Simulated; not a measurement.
Reactions of C3H11NSi (`CC(C)N[SiH3]`).

Gas-phase electronic energies from the program, PBE0-D4/def2-TZVP geometries. CCSD(T)/CBS is the MP2 limit (def2-TZVPP, def2-QZVPP) plus CCSD(T) − MP2 in def2-TZVPP, frozen cores. This one scheme is used for every species. Triplets are unrestricted, without spin–orbit coupling. Elements past krypton have def2 core potentials. For Ga, In outer-core shells are correlated without core-valence functions, which leaves a few kJ/mol of doubt a bond. Scalar relativity is left out up to krypton. One conformer a species, not always the lowest.

Task: Order these by ΔE at CCSD(T)/CBS, lowest first. (An estimate is asked.)
A. `CC(C)N[SiH3]` + `[SiH3]N[SiH3]` → `CN([SiH3])[SiH3]` + `CCN[SiH3]`
B. `CC(C)N[SiH3]` + `C[O][AlH][SH]` → `C[O][AlH][S][SiH3]` + `CC(C)N`
C. `CC(C)N[SiH3]` + `C=C=CC` → `CC=C=C[SiH3]` + `CC(C)N`
D. `CC(C)N[SiH3]` + `B[Si](O)(O)F` → `B[Si](O)(F)OC` + `CCN[SiH3]`
E. `CC(C)N[SiH3]` + `C1O[SiH2][SiH2]1` → `[SiH3][SiH]1OC[SiH2]1` + `CC(C)N`
F. `CC(C)N[SiH3]` → `[CH2]` (triplet) + `CCN[SiH3]`
G. `CC(C)N[SiH3]` + `[OH][InH][F]` → `CC(C)[O][InH][F]` + `N[SiH3]`
H. `CC(C)N[SiH3]` + `[CH3][GaH2]` → `[CH3][GaH][CH3]` + `CCN[SiH3]`

Result: H (-6.5 kcal/mol), B (-4.5 kcal/mol), G (+1.2 kcal/mol), C (+7.3 kcal/mol), E (+9.4 kcal/mol), A (+12.3 kcal/mol), D (+16.0 kcal/mol), F (+106.5 kcal/mol).

Largest T1 diagnostic: 0.017, for `[OH][InH][F]`.

Wall-clock times of runs on species here (3 to 16 atoms): PBE0-D4/def2-TZVPP single point (19 runs), 0.5 to 10 s each on 2 to 4 threads, plus one NVIDIA H100 GPU for one of the runs; PBE0-D4/def2-TZVP vibrational analysis (15 runs), 1.9 s to 5.1 min each on 2 to 4 threads. They ran on various AMD EPYC, Arm Neoverse and Intel Xeon processors (where recorded). Some hosts and some GPUs were shared, and the program was a development build.
